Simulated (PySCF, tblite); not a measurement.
Isomers of C7H16P2, one GFN2-xTB conformer each. Single-point energies are computed at PBE0/pcSseg-1 (PySCF, gas phase, no added dispersion term), electronic only.

```
                      SMILES  GFN2-xTB relative energy (kJ/mol)
                 PCP1CCCCCC1                                7.4
               CCP1CCP(C)CC1                                0.0
            C=P1(C)CCP(C)CC1                              146.7
                C=CCP(CC)CCP                              120.5
C=P1(P(C)C)[C@@H](C)[C@@H]1C                              216.4
              C=CCP(C)CP(C)C                              107.2
```

Conformers: `[PH2:1][CH2:2][P:3]1[CH2:4][CH2:5][CH2:6][CH2:7][CH2:8][CH2:9]1` with H–P1–C2–P3 48° and -44°, P1–C2–P3–C4 88°, C2–P3–C4–C5 -174°, P3–C4–C5–C6 -37°, C4–C5–C6–C7 -54°, C5–C6–C7–C8 101°; `[CH3:1][CH2:2][P:3]1[CH2:4][CH2:5][P:6]([CH3:7])[CH2:8][CH2:9]1` with C1–C2–P3–C4 77°, C2–P3–C4–C5 163°, P3–C4–C5–P6 -73°, C4–C5–P6–C7 164°, C5–P6–C8–C9 -64°; `[CH2:1]=[P:2]1([CH3:3])[CH2:4][CH2:5][P:6]([CH3:7])[CH2:8][CH2:9]1` with C1–P2–C4–C5 72°, P2–C4–C5–P6 83°, C4–C5–P6–C7 -147°, C5–P6–C8–C9 -29°; `[CH2:1]=[CH:2][CH2:3][P:4]([CH2:5][CH3:6])[CH2:7][CH2:8][PH2:9]` with C1–C2–C3–P4 113°, C2–C3–P4–C5 -173°, C3–P4–C5–C6 -81°, C3–P4–C7–C8 177°, P4–C7–C8–P9 -179°; `[CH2:1]=[P:2]1([P:3]([CH3:4])[CH3:5])[C@@H:6]([CH3:7])[C@@H:8]1[CH3:9]` with C1–P2–P3–C4 -59°; `[CH2:1]=[CH:2][CH2:3][P:4]([CH3:5])[CH2:6][P:7]([CH3:8])[CH3:9]` with C1–C2–C3–P4 111°, C2–C3–P4–C5 -173°, C3–P4–C6–P7 -175°, P4–C6–P7–C8 -174°.

Q: What does PBE0/pcSseg-1 give for the same structures?

A: 
```csv
SMILES,PBE0/pcSseg-1 E (Eh),PBE0/pcSseg-1 (kJ/mol),GFN2-xTB (kJ/mol),point group
CCP1CCP(C)CC1,-958.43041,0.0,0.0,C1
PCP1CCCCCC1,-958.41369,43.9,7.4,C1
C=CCP(C)CP(C)C,-958.39940,81.4,107.2,C1
C=CCP(CC)CCP,-958.38378,122.4,120.5,C1
C=P1(C)CCP(C)CC1,-958.37322,150.1,146.7,C1
C=P1(P(C)C)[C@@H](C)[C@@H]1C,-958.34136,233.8,216.4,C1
```

Both levels put the same isomer lowest; measured from each level's own lowest isomer, the values differ by up to 36.5 kJ/mol (PCP1CCCCCC1: 7.4 against 43.9). As drawn, the highest has a three-membered ring, which the lowest lacks.

Q: Which frontier levels, dipoles and rotational constants go with these structures?

A: 
```tsv
SMILES	HOMO (eV, PBE0/pcSseg-1)	LUMO (eV)	dipole (D)	A, B, C (MHz)
CCP1CCP(C)CC1	-6.42	0.97	0.08	2769, 636.8, 569.1
PCP1CCCCCC1	-6.59	0.62	1.96	2300, 647.9, 547.2
C=CCP(C)CP(C)C	-6.52	0.22	1.24	1558, 675.7, 564.8
C=CCP(CC)CCP	-6.67	0.16	1.77	1170, 649.7, 445.9
C=P1(C)CCP(C)CC1	-5.22	0.87	2.25	1994, 817.1, 778.7
C=P1(P(C)C)[C@@H](C)[C@@H]1C	-5.35	-0.55	2.01	1568, 866.0, 742.8
```

Q: What happens when harmonic zero-point energies from GFN2-xTB frequencies are added?

A: 
```
                      SMILES  ZPE (kJ/mol)  electronic (kJ/mol)  with ZPE (kJ/mol)
               CCP1CCP(C)CC1         558.9                  0.0                0.0
                 PCP1CCCCCC1         558.7                 43.9               43.6
              C=CCP(C)CP(C)C         544.6                 81.4               67.1
                C=CCP(CC)CCP         543.8                122.4              107.3
            C=P1(C)CCP(C)CC1         546.9                150.1              138.1
C=P1(P(C)C)[C@@H](C)[C@@H]1C         544.5                233.8              219.4
```

The zero-point energies span 15.1 kJ/mol. The order is unchanged.

Wall times with 25 atoms in the input, where recorded: PBE0/pcSseg-1 NMR shielding in PySCF (6 runs), 71 s to 3.1 min each. They ran on one thread of various Arm Neoverse and Intel Xeon processors (where recorded). Some hosts were shared, so the times are rough.
